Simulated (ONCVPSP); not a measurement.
# Am: excitation energies, all-electron against ONCV

Am (Z = 95), optimised norm-conserving Vanderbilt (ONCV), made with ONCVPSP 4.0.1 (PBE, scalar-relativistic). Core [Xe] 4f14 5d10, reference 5f7 6s2 6p6 7s1.75 7p0.25. Waves: 6s+7s: rc 2.50 bohr, ncon 4, nbas 8, qcut 4.6 1/bohr, 2 projectors; 6p+7p: rc 2.90 bohr, ncon 3, nbas 7, qcut 4.1 1/bohr, 3 projectors, debl 2.6 Ha; d scattering state at 0.05 Ha: rc 2.20 bohr, ncon 4, nbas 8, qcut 4.2 1/bohr, 2 projectors, debl 2.4 Ha; 5f: rc 1.80 bohr, ncon 4, nbas 8, qcut 9.9 1/bohr, 2 projectors, debl 0.9 Ha. Local part: polynomial inside 1.40 bohr (lpopt 5, dvloc0 -1 Ha). Core correction: none.

Energies are relative to the spin-unpolarised reference configuration 5f7 6s2 6p6 7s1.75 7p0.25; without spin polarisation the order of configurations can differ from experiment.

(1) Give the all-electron excitation energy and the error of the potential for: 5f7 6s2 6p6 7s2 7p0; 5f7 6s2 6p6 7s1 7p0; 5f7 6s2 6p6 7s0 7p0; 5f7 6s1 6p6 7s2 7p0.

Note: ghosts flagged at negative energy: s at -45.7 eV; GHOST(+) flagged for p at 99.9 eV, d at 151.5 eV. A true bound ghost makes a file unfit for plane-wave use.

Results:

(1)

```
valence configuration  charge  ΔE all-electron (eV)  error AE − PS (meV)
  5f7 6s2 6p6 7s2 7p0       0                -0.741                  +18
  5f7 6s2 6p6 7s1 7p0      +1                 5.651                  +16
  5f7 6s2 6p6 7s0 7p0      +2                17.527                  +23
  5f7 6s1 6p6 7s2 7p0      +1                55.288                 -120
```

The ONCVPSP run behind this took 7.2 s of wall time on one thread (processor not recorded).
